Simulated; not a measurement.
Consider the cleavage of the B–B bond: `BB[SiH2]C` + `[OH][Al]([OH])[F]` → `B[O][Al]([OH])[F]` + `B[SiH2]C`.

Computed with an electronic-structure code on PBE0-D4/def2-TZVP structures; ΔE is electronic, products minus reactants. CCSD(T)/CBS is the MP2 limit (def2-TZVPP, def2-QZVPP) plus CCSD(T) − MP2 in def2-TZVPP, frozen cores. DFT in def2-TZVPP. B3LYP here is the variant with VWN-RPA as its local correlation; programs differ in this. Each species was taken in one conformer, which may not be the lowest.

Is it downhill or uphill in electronic energy at CCSD(T)/CBS, and by how much? (Estimate.)

The program gave: Downhill: ΔE = -123.4 kJ/mol.

What do these levels give: revPBE-D4, BLYP-D4, B3LYP-D4, r2SCANh-D4, r2SCAN, BHLYP, LC-ωPBE, CCSD(T)/def2-SVP, HF/def2-TZVPP, MP2/def2-TZVPP, CCSD(T)/def2-TZVPP, HF/def2-QZVPP? (Estimate.)

Computed: revPBE-D4 -100.3, BLYP-D4 -115.2, B3LYP-D4 -122.3, r2SCANh-D4 -113.7, r2SCAN -110.9, BHLYP -135.3, LC-ωPBE -119.1, CCSD(T)/def2-SVP -153.4, HF/def2-TZVPP -153.0, MP2/def2-TZVPP -129.7, CCSD(T)/def2-TZVPP -126.7, HF/def2-QZVPP -153.9 kJ/mol.

Largest T1 diagnostic among the species: 0.013.

In def2-TZVPP, CCSD(T) changes the Hartree–Fock value by +26.3 kJ/mol (the triples alone add +3.0 kJ/mol) and MP2 changes it by +23.3 kJ/mol. From r2SCAN to r2SCAN0 (25 % exact exchange), in def2-TZVPP and without D4, ΔE moves by −7.6 kJ/mol. At CCSD(T), def2-SVP lies −30.1 kJ/mol from the extrapolated value and def2-TZVPP −3.4 kJ/mol.

Wall-clock times of runs on species here (6 to 12 atoms): revPBE-D4/def2-TZVPP single point (4 runs), 1.5 to 3.2 s each; CCSD(T)/def2-SVP single point (4 runs), 1.5 to 4.8 s each; r2SCANh-D4/def2-TZVPP single point (4 runs), 3.4 to 7 s each; PBE0-D4/def2-TZVP vibrational analysis (4 runs), 79 s to 3.5 min each. They ran on 2 threads of Arm Neoverse V1 or Arm Neoverse V2 (where recorded). Some hosts were shared, so the times are rough. The program was a development build.
